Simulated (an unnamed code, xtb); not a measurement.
Two structures of CH3GeSi+

Structure a: `[SiH2+][CH]=[Ge]`, a singlet. Structure b: a singlet given by its coordinates. Both are isolated ions in the gas phase, relaxed with B3LYP-D3(BJ)/def2-SVP; the shapes shown needn't be the lowest conformers.

a (Å):

```xyz
6

C     0.1666   -1.2315   -0.2313
Ge    0.2426    0.6033    0.0548
Si   -1.1190   -2.1462   -0.9929
H     1.0341   -1.8183    0.1195
H    -2.3216   -1.4497   -1.4951
H    -1.0567   -3.6120   -1.1603
```

b (Å):

```xyz
6

C     0.1037   -1.7622   -0.3777
Ge   -1.5963   -2.7841   -0.4800
Si   -0.4808   -0.4304   -1.5687
H     1.1167   -2.1893   -0.3736
H    -0.0547   -1.2891    0.6315
H    -2.0150   -1.2161   -1.4351
```

Close contacts (Å): C1–Ge2 1.99, C1–Si3 1.88, Ge2–Si3 2.82, C1–H4 1.10, C1–H5 1.13, Ge2–H6 1.88, Si3–H6 1.73.

Energies in hartree; the thermal terms are from B3LYP-D3(BJ)/def2-SVP harmonic frequencies (ideal gas, rigid rotor, one conformer each, 298.15 K, 1 atm) and include the zero-point energy:

|  | a | b |
| --- | --- | --- |
| E, CCSD(T)/def2-TZVPP | −2404.157341 | −2404.148106 |
| zero-point energy | 0.030698 | 0.030293 |
| H(298 K) − E | 0.036422 | 0.035862 |
| G(298 K) − E | 0.002119 | 0.002110 |

Work out ΔE, ΔE₀, ΔH and ΔG for a → b in kcal/mol (1 Eh = 627.51 kcal/mol) and the equilibrium ratio [b]/[a].

1. ΔE = −2404.148106 − (−2404.157341) = +0.009235 Eh = +5.80 kcal/mol.
2. ΔE₀ = ΔE + ΔZPE = +0.009235 + (−0.000405) Eh = +5.54 kcal/mol.
3. ΔH = ΔE + (−0.000560) Eh = +5.44 kcal/mol.
4. ΔG = ΔE + (−0.000009) Eh = +5.79 kcal/mol, so ΔS = (ΔH − ΔG)/T = −4.9 J/(mol K).
5. kT = 0.9442 mEh, so K = [b]/[a] = exp(−ΔG/kT) = exp(−9.77) ≈ 5.7 × 10^−5.

Structure a is favoured at this temperature. An error of 1 kcal/mol in ΔG would change K by a factor of 5.4. Mirror images and further conformers aren't counted.

Other levels gave ΔE = +6.4 (B3LYP-D3(BJ)/def2-SVP); +14.1 (HF/def2-TZVPP); +9.2 (MP2/def2-TZVPP) kcal/mol. The correlated steps freeze 15 core orbitals; the filled d shell of Ge is correlated, in a basis made for valence electrons. Programs: unnamed code.

Hardware: 10 runs behind this (inputs of 6 atoms), on 2 threads of Arm Neoverse V2. The unnamed code was a development build.
